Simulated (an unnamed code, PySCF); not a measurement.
Zr(Me)4 (C4H12Zr), SMILES [CH3][Zr]([CH3])([CH3])[CH3], multiplicity 1. Atoms are numbered in the order given.

```xyz
17

Zr     0.0003     0.0016     0.0017
C      1.4312     0.9636    -1.3886
H      1.3415     0.5492    -2.4099
H      2.4762     0.8134    -1.0596
H      1.2571     2.0536    -1.4556
C      1.1141    -0.9765     1.6476
H      0.8284    -0.5597     2.6311
H      2.2055    -0.8397     1.5328
H      0.9168    -2.0642     1.6773
C     -1.1848    -1.5167    -1.0922
H     -2.2656    -1.2851    -1.0587
H     -1.0471    -2.5245    -0.6585
H     -0.8889    -1.5693    -2.1564
C     -1.3595     1.5358     0.8403
H     -1.2830     1.5832     1.9424
H     -2.4146     1.3201     0.5891
H     -1.1231     2.5420     0.4470
```
Charge 0, spin multiplicity 1.

Coordinates come from a PBE0-D3(BJ)/def2-SVP optimisation. The spin state was assumed, not searched. The def2 effective core potentials stand for the cores of Zr; spin–orbit coupling is left out.

Two levels are set side by side: PBE-D3(BJ)/def2-SVP (unnamed code) and PBE0-D3(BJ)/def2-SVP (unnamed code). Each level has its own optimised geometry; the coordinates shown are those of the second. Frequencies come from the Hessian of PySCF at each geometry. Differences are taken from unrounded values.

```tsv
quantity	PBE0-D3(BJ)
mean bond length (Å)	1.383
bond Zr1–C2 (Å)	2.215
bond Zr1–C6 (Å)	2.215
bond Zr1–C10 (Å)	2.215
bond Zr1–C14 (Å)	2.215
bond C2–H3 (Å)	1.106
bond C2–H4 (Å)	1.106
bond C2–H5 (Å)	1.106
bond C6–H7 (Å)	1.106
bond C6–H8 (Å)	1.106
bond C6–H9 (Å)	1.106
bond C10–H11 (Å)	1.106
bond C10–H12 (Å)	1.106
bond C10–H13 (Å)	1.106
bond C14–H15 (Å)	1.106
bond C14–H16 (Å)	1.106
bond C14–H17 (Å)	1.106
highest harmonic wavenumber (cm⁻¹)	3120
mean harmonic wavenumber (cm⁻¹)	1314
zero-point energy (kcal/mol)	84.56
```

### Question
What does PBE-D3(BJ) give, and how far is it from PBE0-D3(BJ)? (The exact figures need the calculation; the answer reports its results.)

### Answer

```tsv
quantity	PBE-D3(BJ)	PBE-D3(BJ) minus PBE0-D3(BJ)
mean bond length (Å)	1.391	0.008
bond Zr1–C2 (Å)	2.221	0.006
bond Zr1–C6 (Å)	2.221	0.006
bond Zr1–C10 (Å)	2.221	0.006
bond Zr1–C14 (Å)	2.221	0.006
bond C2–H3 (Å)	1.114	0.008
bond C2–H4 (Å)	1.114	0.008
bond C2–H5 (Å)	1.114	0.008
bond C6–H7 (Å)	1.114	0.008
bond C6–H8 (Å)	1.114	0.008
bond C6–H9 (Å)	1.114	0.008
bond C10–H11 (Å)	1.114	0.008
bond C10–H12 (Å)	1.114	0.008
bond C10–H13 (Å)	1.114	0.008
bond C14–H15 (Å)	1.114	0.008
bond C14–H16 (Å)	1.114	0.008
bond C14–H17 (Å)	1.114	0.008
highest harmonic wavenumber (cm⁻¹)	3035	-85
mean harmonic wavenumber (cm⁻¹)	1275	-40
zero-point energy (kcal/mol)	81.99	-2.56
```

Exact exchange shortens and stiffens bonds; PBE has none. Differences between two approximate levels are no errors against the true value.
